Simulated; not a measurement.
Reactions of C$_{3}$H$_{7}$FGe (`C=[C](C)[GeH2][F]`).

Gas-phase electronic energies from the program, PBE0-D4/def2-TZVP geometries. CCSD(T)/CBS is the MP2 limit (def2-TZVPP, def2-QZVPP) plus CCSD(T) − MP2 in def2-TZVPP, frozen cores. This one scheme is used for every species. Functionals use def2-TZVPP. For Br, Ge, Se outer-core shells are correlated without core-valence functions, which leaves a few kJ/mol of doubt a bond. Scalar relativity is left out up to krypton. One conformer a species, not always the lowest.

```
                                                                       reaction  PBE-D4 (eV)  ωB97M-V (eV)  HF/CBS(def2) (eV)  r2SCAN-D4 (eV)
          `C=[C](C)[GeH2][F]` + `N=C[SiH3]` → `[F][GeH2]/[N]=C/[SiH3]` + `C=CC`        -0.23         -0.23              -0.34           -0.26
                        `C=[C](C)[GeH2][F]` + `C#C` → `[F][GeH3]` + `C#CC(=C)C`        -0.15         -0.03              -0.12           -0.13
                           `C=[C](C)[GeH2][F]` + HCl → `[F][GeH2][Cl]` + `C=CC`        -0.87         -0.90              -1.12           -0.92
                            `C=[C](C)[GeH2][F]` + H₂O → `C=C(C)O` + `[F][GeH3]`         0.31          0.34               0.22            0.29
                         `C=[C](C)[GeH2][F]` + CH₃OH → `C=C(C)OC` + `[F][GeH3]`         0.15          0.18               0.15            0.13
                           `C=[C](C)[GeH2][F]` + HBr → `[F][GeH2][Br]` + `C=CC`        -0.94         -0.96              -1.17           -0.98
                            `C=[C](C)[GeH2][F]` + H–F → `[F][GeH2][F]` + `C=CC`        -0.75         -0.83              -1.13           -0.86
`C=[C](C)[GeH2][F]` + `B[O][AlH][CH3]` → `B[O][GeH2][F]` + `C=[C](C)[AlH][CH3]`         0.98          1.00               0.99            1.03
                     `C=[C](C)[GeH2][F]` + `C[SeH]` → `C[Se][GeH2][F]` + `C=CC`        -0.79         -0.75              -0.81           -0.79
```

Q: Give the CCSD(T)/CBS values in the same order. (Best estimate.)

A: the program gave: -0.22, 0.01, -0.83, 0.50, 0.30, -0.90, -0.71, 1.03, -0.74 eV.

Largest T1 diagnostic: 0.013, for `[F][GeH2]/[N]=C/[SiH3]`.

Wall times of runs on species here (2 to 14 atoms): PBE-D4/def2-TZVPP single point (22 runs), 0.2 to 4.3 s each; r2SCAN-D4/def2-TZVPP single point (22 runs), 0.45 to 7.5 s each; B97M-V/def2-TZVPP single point (19 runs), 0.45 to 13 s each; wB97M-V/def2-TZVPP single point (22 runs), 0.55 to 18 s each; CCSD(T)/def2-TZVPP single point (22 runs), 0.25 s to 6.5 min each; PBE0-D4/def2-TZVP vibrational analysis (19 runs), 0.8 s to 4.1 min each. They ran on 2 to 4 threads of various AMD EPYC, Arm Neoverse and Intel Xeon processors (where recorded). Some hosts were shared, and the program was a development build.
